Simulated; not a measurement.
Cn, 112 electrons, occupied as [Rn] 5f14 6d10 7s1 7d1 (a chosen configuration; the ground configuration is not known). Method: Dirac Kohn-Sham, LDA (Slater exchange, Perdew-Zunger correlation), spin-unpolarised, spherical densities, point nucleus; open shells fill j = l - 1/2 first; computed with a radial shooting solver on a logarithmic mesh with Libxc functionals. Some entries of the table are withheld. Estimate them.

orbital,occ.,eigenvalue (hartree),<r^2> (bohr^2),r(max) (bohr)
1s1/2,2,-7086.229,0.0001387,0.005193
2s1/2,2,-1440.275,0.001974,0.03438
2p1/2,2,-1394.652,(1),0.02250
2p3/2,4,-994.2359,(2),0.03459
3s1/2,2,(3),0.01311,0.09926
3p1/2,2,-365.2721,0.01151,0.09055
3p3/2,4,-268.4275,0.01752,0.1140
3d3/2,4,-240.3881,0.01281,0.08611
3d5/2,6,-223.9526,0.01433,0.09181
4s1/2,2,-109.9176,0.05910,0.2201
4p1/2,2,-100.5125,0.05762,0.2150
4p3/2,4,-72.93151,0.08190,0.2580
4d3/2,4,-59.31777,0.07770,0.2439
4d5/2,6,-54.89764,0.08455,0.2549
4f5/2,6,-37.01569,0.07240,0.2081
4f7/2,8,-35.71584,0.07540,0.2128
5s1/2,2,-28.53029,0.2285,0.4386
5p1/2,2,-24.41556,0.2383,0.4436
5p3/2,4,-16.49325,0.3358,0.5246
5d3/2,4,-10.79988,0.3793,0.5422
5d5/2,6,-9.68876,0.4138,0.5650
6s1/2,2,-5.25116,0.9551,0.8707
6p1/2,2,-3.79650,1.102,0.9169
5f5/2,6,-2.98793,0.5762,0.6086
5f7/2,8,-2.75563,0.6049,0.6212
6p3/2,4,-2.16493,1.700,1.114
6d3/2,4,-0.60347,3.091,1.344
7s1/2,1,-0.55764,6.150,2.031
6d5/2,6,-0.48192,3.642,1.431
7d3/2,1,-0.02658,116.2,8.797
7d5/2,0,-0.02550,123.1,9.103

Answer. 
(1) 2p1/2 <r^2> (bohr^2): 0.001281
(2) 2p3/2 <r^2> (bohr^2): 0.002434
(3) 3s1/2 eigenvalue (hartree): -385.3709

Cost: the calculation behind this took 0.27 s of wall time on one thread (processor not recorded).
